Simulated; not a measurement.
Removal energies from the astatine ion At12+, [Xe] 4f14 5d5, by Delta-SCF beside the eigenvalue of the level emptied. Calculated with a radial shooting solver on a logarithmic mesh with Libxc functionals: scalar-relativistic Kohn-Sham, PBE, spin-polarised, spherical densities, finite nucleus; Fermi nuclear charge, rms radius of each element as measured or else 0.836 A^(1/3) + 0.57 fm. Open shells are filled with parallel spins first.

removed from         final configuration  Delta-SCF (eV)  -eigenvalue (eV)
5d                         [Xe] 4f14 5d4          241.23            230.29
5p            [Kr] 4d10 4f14 5s2 5p5 5d5          321.31            309.47
5s            [Kr] 4d10 4f14 5s1 5p6 5d5          396.09            383.16
4f                         [Xe] 4f13 5d5          422.53            401.51

Run times: 5 timed runs behind this needed 0.28 to 0.3 s of wall time each (median 0.29 s), on one thread (processor not recorded).
